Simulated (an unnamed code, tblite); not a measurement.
Cost and result up the ladder for CdMeI (CH₃CdI) (6 atoms). Total charge 0; singlet. Geometry: PBE0-D4/def2-TZVP.

```xyz
6

Cd   -0.7074    0.6533    0.6329
C     0.5863   -0.5405   -0.5250
H     0.9984    0.0530   -1.3409
H     0.0328   -1.3850   -0.9354
H     1.3985   -0.9098    0.1010
I    -2.3088    2.1290    2.0674
```

The unnamed code on 4 threads of Intel Xeon on a shared host; xTB runs through tblite on one thread. Times are rough, summed over both states, and most runs start from the orbitals of an earlier one. PBE0-D4/def2-TZVP serves as the yardstick here, not as an exact answer. The other state is a doublet.

In the def2 sets Cd, I take a core potential; there is no spin–orbit coupling. The xTB rows come from tblite. HOMO above LUMO, or a gap near zero within one spin, warns that the state may not be the lowest or that an electron is smeared out.

Raw xTB energies of ions are shifted by several eV.

```
            level  functions  wall time  vertical IE (eV)  difference from PBE0-D4/def2-TZVP (eV)                                     remarks
         GFN2-xTB         20          –             13.78                                    4.32                                           –
         GFN1-xTB         23          –             13.25                                    3.79                                           –
PBE0-D4/def2-TZVP        139       26 s              9.46                                    0.00                                           –
 PBE-D4/def2-TZVP        139       45 s              9.28                                   -0.18  gap within one spin near zero (+1 doublet)
```

Wall time of the runs with 6 atoms in the input: PBE0-D4/def2-TZVP single point in the unnamed code (2 runs), 9 to 17 s each on 4 threads; PBE-D4/def2-TZVP single point in the unnamed code (2 runs), 7 to 38 s each on 4 threads. They ran on Intel Xeon at 2.5 GHz. The times give a sense of scale, and aren't a controlled comparison. The machines were shared with other jobs. The unnamed code was a development build.
